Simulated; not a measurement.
Values are calculated unless marked as measured or tabulated.
All-electron atom: Tl in [Hg] 6p1. Level of theory: Dirac Kohn-Sham, PBE, spin-unpolarised, spherical densities, point nucleus; open shells fill j = l - 1/2 first (a radial shooting solver on a logarithmic mesh with Libxc functionals).

Unscreened Slater integrals over Kohn-Sham orbitals (eV). Large and small components are both included. Empty in this configuration: 6p3/2.

integral,value
"F0(6p1/2,6p1/2)",7.1405
"F0(6p1/2,6s1/2)",8.1750
"G1(6p1/2,6s1/2)",4.9976
"F0(6p1/2,5d5/2)",9.1080
"G3(6p1/2,5d5/2)",1.0587
"F0(6p1/2,5d3/2)",9.1491
"G1(6p1/2,5d3/2)",1.2462
"F0(6p1/2,6p3/2)",6.4882
"G2(6p1/2,6p3/2)",3.1925
"F0(6s1/2,6s1/2)",9.8576
"F0(6s1/2,5d5/2)",11.801
"G2(6s1/2,5d5/2)",2.6842
"F0(6s1/2,5d3/2)",11.892
"G2(6s1/2,5d3/2)",2.4348
"F0(6s1/2,6p3/2)",7.2222
"G1(6s1/2,6p3/2)",3.6471
"F0(5d5/2,5d5/2)",17.414
"F2(5d5/2,5d5/2)",8.9532
"F4(5d5/2,5d5/2)",5.9175
"F0(5d5/2,5d3/2)",17.764
"F2(5d5/2,5d3/2)",9.1383
"G2(5d5/2,5d3/2)",9.1231
"G4(5d5/2,5d3/2)",6.0375
"F0(5d5/2,6p3/2)",7.8028
"F2(5d5/2,6p3/2)",1.9369
"G1(5d5/2,6p3/2)",0.78154
"G3(5d5/2,6p3/2)",0.61129
"F0(5d3/2,5d3/2)",18.137
"F2(5d3/2,5d3/2)",9.3551
"F0(5d3/2,6p3/2)",7.8283
"F2(5d3/2,6p3/2)",1.8469
"G1(5d3/2,6p3/2)",0.66408
"G3(5d3/2,6p3/2)",0.53825
"F0(6p3/2,6p3/2)",5.9925
"F2(6p3/2,6p3/2)",3.0413

Timing: the run behind this took 0.26 s on one thread (processor not recorded).
